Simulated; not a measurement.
Coulomb parameter of the 5f shell of the nobelium ion No2+ in the model configuration [Rn] 5f12 6d2, as a second difference U = [E(n + 1) + E(n - 1) - 2 E(n)] / (1)^2 with all orbitals relaxed. "Bare": the charge of the atom changes with n. "Screened": the 6d shell takes up the change at fixed total charge, which measures U(5f,5f) + U(6d,6d) - 2 U(5f,6d). Method: scalar-relativistic Kohn-Sham, r2SCAN, spin-unpolarised, spherical densities, finite nucleus; meta-GGA in the generalised Kohn-Sham scheme; Fermi nuclear charge, rms radius 5.9 fm (estimated from 0.836 A^(1/3) + 0.57 fm); computed with a radial shooting solver on a logarithmic mesh with Libxc functionals.

| case | configuration | E - E(n) (eV) |
|---|---|---|
| start | [Rn] 5f12 6d2 | 0.000 |
| bare +1 | [Rn] 5f13 6d2 | -23.949 |
| bare -1 | [Rn] 5f11 6d2 | 39.236 |
| screened +1 | [Rn] 5f13 6d1 | -13.708 |
| screened -1 | [Rn] 5f11 6d3 | 17.297 |

U(bare) = 15.287 eV, U(screened by 6d) = 3.588 eV, against the Slater integral F0(5f,5f) = 25.166 eV with frozen orbitals.

Time and hardware: 5 timed runs behind this needed 0.17 to 0.23 s of wall time each (median 0.19 s), on one thread of Intel Xeon Platinum 8488C. The hosts were shared, so the times are rough.
